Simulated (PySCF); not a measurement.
Here is a job for PySCF.
```python
from pyscf import gto, scf, dft
from pyscf.geomopt import geometric_solver

mol = gto.Mole()
mol.atom = '''
    C     1.31908493    0.23424466    0.02086067
    C    -0.01249587    0.36915922    0.04054732
    H     1.82684477   -0.64151068    0.00846242
    H     1.94077217    1.05279560   -0.07618843
    C    -1.19458254   -0.38568517    0.01832974
    H    -1.04665882   -1.39481388    0.00159880
    H    -1.72291151   -0.14145549    0.91030945
    H    -1.70252360   -0.23243894   -0.88296115
'''
mol.basis = '6-31g'
mol.spin = 1
mol.verbose = 3
mol.build()

def method(m):
    mf = dft.UKS(m)
    mf.xc = 'pbe'
    return mf

conv, mol_eq = geometric_solver.kernel(method(mol), maxsteps=100)
print('optimisation converged:', conv)
print(mol_eq.tostring(format='xyz'))
mf = method(mol_eq)
mf.kernel()
```

Question: What does this run give for the dipole moment, number of basis functions, Mulliken (on the basis functions themselves) charges in atom order, total energy at the end of the optimisation, HOMO energy?

Answer: 
```
Quantity                                                                                                                               Value
------------------------------------------------------------------  ------------------------------------------------------------------------
dipole moment                                                                                                                         0.93 D
number of basis functions                                                                                                                 37
Mulliken (on the basis functions themselves) charges in atom order  C1 -0.41, C2 0.13, H3 0.14, H4 0.15, C5 -0.56, H6 0.17, H7 0.18, H8 0.18
total energy at the end of the optimisation                                                                                     -117.0342 Eh
HOMO energy                                                                                                                         -4.49 eV
```

These values belong to the state on which the SCF converged, which isn't shown to be the lowest.
